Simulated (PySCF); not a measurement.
A mixed set of molecules. Level of theory: TDDFT B3LYP/def2-SVPD, vertical, gas phase, core orbitals frozen in the response in PySCF 2.14.0, density-fitted response routines. Geometries: PBE0-D3(BJ)/def2-SVP; one conformer of each isolated species. Triplets are in the Tamm–Dancoff approximation. Atoms past krypton carry core potentials; spin–orbit coupling is left out.

Question: Rank by computed lowest singlet excitation energy, highest first.
A. `N=S=O`
B. `N#CSc1ccoc1`
C. `CC1=NC1`
D. `O=C1CC(F)C1`
E. `NC1C=C1`
F. `[Br][Mg][Br]`
G. `[InH2][I]`

Answer: C (5.47 eV), F (4.96 eV), E (4.81 eV), B (4.53 eV), D (4.22 eV), A (3.89 eV), G (3.73 eV).

| SMILES | S1 (eV) | α (au) | T1 (eV) | f (S1) | first f ≥ 0.01 (nm) | S1 mainly |
| --- | --- | --- | --- | --- | --- | --- |
| CC1=NC1 | 5.47 | 42.0 | 4.76 | 0.000 | 180 | H→L (100%) |
| [Br][Mg][Br] | 4.96 | 68.4 | 4.76 | 0.000 | 240 | H-1/H→L (100%) |
| NC1C=C1 | 4.81 | 43.7 | 4.28 | 0.005 | 207 | H→L (98%) |
| N#CSc1ccoc1 | 4.53 | 82.0 | 3.90 | 0.000 | 226 | H→L (94%) |
| O=C1CC(F)C1 | 4.22 | 49.7 | 3.70 | 0.000 | 183 | H→L (99%) |
| N=S=O | 3.89 | 31.4 | 3.13 | 0.000 | 220 | H→L (98%) |
| [H][In]([H])[I] | 3.73 | 77.9 | 3.63 | 0.000 | 286 | H→L (100%) |

H and L stand for HOMO and LUMO. A slash joins orbitals within 0.01 eV of each other, whose weights are summed (≥ marks a lower bound).

Run times: 7 timed runs behind this (TDDFT B3LYP/def2-SVPD; inputs of 3 to 11 atoms) took 4.9 s to 2.1 min of wall time each (median 24 s), on one thread of Arm Neoverse V1 (where recorded). Some hosts were shared with other jobs.
